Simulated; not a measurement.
Consider the substitution at a C–Zn bond: `O[CH2][Zn][F]` + H₂S → `OCS` + `[F][ZnH]`.

Gas-phase electronic energies from the program, PBE0-D4/def2-TZVP geometries. CBS: MP2 limit from def2 TZ/QZ plus the TZ coupled-cluster correction, frozen cores. This one scheme is used for every species. DFT in def2-TZVPP. HSE06 is defined as in plane-wave codes. Scalar relativity is left out up to krypton. One conformer a species, not always the lowest.

```json
{"level": "PBE-D4", "ΔE (kJ/mol)": "11.1"}
{"level": "HSE06", "ΔE (kJ/mol)": "6.7"}
{"level": "LC-ωPBE", "ΔE (kJ/mol)": "5.5"}
{"level": "CCSD/CBS(def2)", "ΔE (kJ/mol)": "8.1"}
```

Question: What does CCSD(T)/CBS give? (Best estimate.)

Answer: Computed: +8.7 kJ/mol. The listed levels differ from it by 2.4, -2.0, -3.2, -0.6 kJ/mol.

Largest T1 diagnostic among the species: 0.018.

At CCSD(T), def2-SVP lies −3.2 kJ/mol from the extrapolated value and def2-TZVPP −2.1 kJ/mol. From BLYP to BHLYP (50 % exact exchange), in def2-TZVPP and without D4, ΔE moves by −12.6 kJ/mol.

Wall-clock times of runs on species here: PBE0-D4/def2-TZVP vibrational analysis (4 runs), 2.9 to 55 s each. They ran on 2 to 4 threads of various AMD EPYC, Arm Neoverse and Intel Xeon processors (where recorded). Some shared hosts; development build.
